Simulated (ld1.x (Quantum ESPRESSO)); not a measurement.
**Cm (Z = 96): TM pseudisation with LDA (PZ), scalar-relativistic reference atom.**

Cm (Z = 96), norm-conserving Troullier–Martins (Kleinman–Bylander form), made with ld1.x (Quantum ESPRESSO) 7.5 (LDA (PZ), scalar-relativistic). Core [Xe] 4f14 5d10 6s2, reference 5f7 6p6 6d1 7s2 7p0. Waves: 7s (bound): rc 3.15 bohr; 6p (bound): rc 2.95 bohr; 6d (bound): rc 3.20 bohr; 5f (bound): rc 1.20 bohr. Local part: all-electron potential smoothed inside 2.35 bohr (lloc = -1). Core correction: Bessel-smoothed model core inside 0.90 bohr.

Poles of the logarithmic derivatives, all-electron (AE) and pseudo (PS). s: poles at 0.9 (AE) and -3.4, 0.8, 3.5 (PS) Ry. p: poles at -1.9, 2.2 (AE) and -1.9, 2.1 (PS) Ry. d: poles at 0.3, 4.3 (AE) and 0.3, 4.0 (PS) Ry. f: poles at -0.5, 2.6 (AE) and -0.5, 2.8 (PS) Ry. Test radius 3.51 bohr.

* Cutoffs needed: 160 Ry and 180 Ry (the cutoffs (Ry, on a coarse ladder) from which the occupation-weighted sum of valence levels, in a spherical-Bessel basis at the reference potential, stays within 10 and 1 mRy of its value at 400 Ry)
* Ghost test: ghost state, extra bound levels that the all-electron valence spectrum of the same l lacks: s at -47.1 eV; a true bound ghost makes a file unfit for plane-wave use (spherical-Bessel basis up to 400 Ry, 20 bohr box)
* Largest excitation error: +206 meV (all-electron minus pseudo) for 5f6 6p6 6d0 7s0 7p0, out of 7 test configurations

Time and hardware: the run behind this took 2.7 s of wall time on one thread (processor not recorded).
